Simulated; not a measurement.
The numbers below are computed, except where a source is named.
Species: Cf. Configuration: [Rn] 5f10 7s2 (the NIST ground configuration).

Level of theory: scalar-relativistic Kohn-Sham, XLYP, spin-polarised, spherical densities, finite nucleus; open shells are filled with parallel spins first (spin-orbit coupling, left out, can overturn this in heavy ions); Fermi nuclear charge, rms radius 5.84 fm (estimated from 0.836 A^(1/3) + 0.57 fm) (a radial shooting solver on a logarithmic mesh with Libxc functionals).

Energy parts (Ry):
| part | energy |
|---|---|
| total | -65831.7548 |
| kinetic | 79579.4850 |
| electron-nucleus | -168634.1034 |
| Hartree | 24288.3307 |
| exchange-correlation | -1065.4671 |

Orbitals (lengths in bohr, moments of r in powers of bohr; r(90%) holds 90 % of the orbital's charge):
orbital  occ.  eigenvalue (Ry)  r(90%)
1s down     1        -9959.354  0.0231
1s up       1        -9959.354  0.0231
2s up       1        -1908.832  0.0815
2s down     1        -1908.831  0.0815
2p up       3        -1548.663  0.0809
2p down     3        -1548.662  0.0809
3s up       1        -491.5398   0.198
3s down     1        -491.5025   0.198
3p up       3        -392.9987   0.210
3p down     3        -392.9591   0.210
3d up       5        -315.5196   0.198
3d down     5        -315.4884   0.198
4s up       1        -129.6663   0.413
4s down     1        -129.6424   0.413
4p up       3        -97.55192   0.453
4p down     3        -97.53224   0.453
4d up       5        -68.05995   0.479
4d down     5        -68.03795   0.479
4f up       7        -37.85898   0.485
4f down     7        -37.82347   0.485
5s up       1        -29.53679   0.831
5s down     1        -29.42236   0.830
5p up       3        -19.32059   0.948
5p down     3        -19.17382   0.946
5d up       5         -9.35084    1.12
5d down     5         -9.17953    1.12
6s up       1         -4.17368    1.85
6s down     1         -4.02430    1.86
6p up       3         -1.80752    2.41
6p down     3         -1.70407    2.45
5f up       7         -0.35351    1.93
7s up       1         -0.29232    5.83
7s down     1         -0.28025    5.95
5f down     3         -0.19445    2.04

The highest occupied level is 5f down at -2.646 eV. The electron density at the nucleus is 1.15e+07 e/bohr^3 (large components only). The density falls to 0.001 e/bohr^3 at r = 5.07 bohr. The spin density at the nucleus is -0.81 e/bohr^3 (1s 0.04, 2s -2.21, 3s -16.39, 4s 15.75, 5s -57.79, 6s 48.12, 7s 11.68). Spin moment in Bohr magnetons: 4. For comparison, the ionisation energy in NIST's Atomic Spectra Database is 6.282 eV (measured). In exact Kohn-Sham theory the highest level is minus the ionisation energy, but local and semilocal functionals leave it too shallow, through self-interaction and a potential that decays too fast; potentials with the right tail come closer.

The calculation behind this needed 0.38 s (wall time) on one thread of Intel Xeon Platinum 8488C. The host was shared, so the time is rough.
